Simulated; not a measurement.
A structure relaxed at PBE0-D4/def2-TZVP, charge 0, multiplicity 1:

Cartesian coordinates in Å:
```
F -0.7250 -1.6630 2.0318
C -1.4719 -0.5902 1.6842
F -1.1525 0.4250 2.5219
C -1.1728 -0.1670 0.2575
F -1.7337 -1.1013 -0.5818
C 0.3043 -0.0503 -0.0011
O 0.4541 0.6458 -1.2353
C 1.7063 0.7420 -1.6994
F 2.2552 -0.4536 -1.9473
F 1.6773 1.4315 -2.8248
F 2.5227 1.3670 -0.8388
H -2.5269 -0.8466 1.8164
H -1.6639 0.7940 0.0745
H 0.7775 0.5119 0.8083
H 0.7492 -1.0451 -0.0660
```

Question: Give its formula and SMILES.

Answer: C4H4F6O, `FC(F)C(F)COC(F)(F)F`.

Question: Point group (tolerance 0.08 Å, 0.16 Å for H)?

Answer: C1.

Question: Summarise the bond lengths by kind.

Answer: 6 × C–F 1.320 to 1.376 Å; 2 × C–C 1.504 to 1.518 Å; 4 × C–H 1.092 to 1.095 Å; 2 × C–O 1.339 to 1.425 Å.

Results of the Gaussian-basis code of the program.

Wall time of a run on this molecule: PBE0-D4/def2-TZVP vibrational analysis, 1.9 min. It ran on one NVIDIA H100 GPU, with 4 threads of AMD EPYC 7R13. Shared host and GPU; development build.
